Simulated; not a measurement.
Input (CCSD(T)/aug-cc-pV(D+d)Z):
A basis named .json is the Basis Set Exchange file of that set.

Input:
```yaml
crystal:
  periodic: [false, false, false]
  atoms:
    - {symbol: C, position_ang: [0.00154451, 0.01403660, 0.73374003]}
    - {symbol: Cl, position_ang: [-1.47610556, -0.90211484, -0.06598950]}
    - {symbol: Cl, position_ang: [-0.04223645, 1.72656833, -0.11929504]}
    - {symbol: Cl, position_ang: [1.51779688, -0.82940758, -0.07368253]}
basis:
  gaussian:
    orbitals: aug-cc-pV_D+d_Z.json
total_charge: -1
magnetization: {spin_polarized: false}
correlation: {method: ccsd_t, electrons: outside_noble_gas}
output: {forces: true}
```

End of the output:

```
mean field evaluation 4: about -38541.1260 eV, gradient 3.0e0 eV
mean field evaluation 8: about -38541.2574 eV, gradient 6.4e-1 eV
mean field evaluation 16: about -38541.2654 eV, gradient 2.1e-6 eV
mean field -38541.26540679 eV, -1416.3653794915 hartree, gradient 2.1e-6 eV, S^2 0.000000; 0 other end points of the search recorded, 0 dependent functions left out
16 core orbitals not correlated
reference -38541.26540679 eV, -1416.3653794915 hartree; 13, 13 occupied and 90, 90 virtual orbitals, 1140 factors
densities: 0.81 GiB planned
second order -16.59747500 eV of doubles, -0.00000000 eV of singles
coupled cluster: 0.55 GiB planned
cycle   1  -17.10094910 eV  change   -5.0e-1 eV  update   1.1e-1
cycle   2  -17.53688073 eV  change   -4.4e-1 eV  update   3.5e-2
cycle   3  -17.65395228 eV  change   -1.2e-1 eV  update   1.8e-2
cycle   4  -17.65120499 eV  change    2.7e-3 eV  update   5.7e-3
cycle   5  -17.64895477 eV  change    2.3e-3 eV  update   3.2e-3
cycle   6  -17.64929847 eV  change   -3.4e-4 eV  update   1.5e-3
cycle   7  -17.64957493 eV  change   -2.8e-4 eV  update   7.3e-4
cycle   8  -17.64967930 eV  change   -1.0e-4 eV  update   2.8e-4
cycle   9  -17.64973155 eV  change   -5.2e-5 eV  update   1.2e-4
cycle  10  -17.64967283 eV  change    5.9e-5 eV  update   4.7e-5
cycle  11  -17.64969308 eV  change   -2.0e-5 eV  update   1.7e-5
cycle  12  -17.64970317 eV  change   -1.0e-5 eV  update   5.9e-6
cycle  13  -17.64970657 eV  change   -3.4e-6 eV  update   2.1e-6
perturbative correction -0.75876817 eV, -0.0278842161 hartree
the calculation of the forces begins
Total energy: -38559.67388154 eV, -1417.0418784608 hartree
Atom 0 at     0.001545     0.014037     0.733740 Å, force     0.000336     0.003061     0.159978 eV/Å
Atom 1 at    -1.476106    -0.902115    -0.065990 Å, force    -0.011648    -0.008058    -0.053167 eV/Å
Atom 2 at    -0.042236     1.726568    -0.119295 Å, force    -0.000441     0.012487    -0.053584 eV/Å
Atom 3 at     1.517797    -0.829408    -0.073683 Å, force     0.011752    -0.007490    -0.053227 eV/Å
Dipole moment:    -0.000318    -0.002893    -0.151201 e Å
```
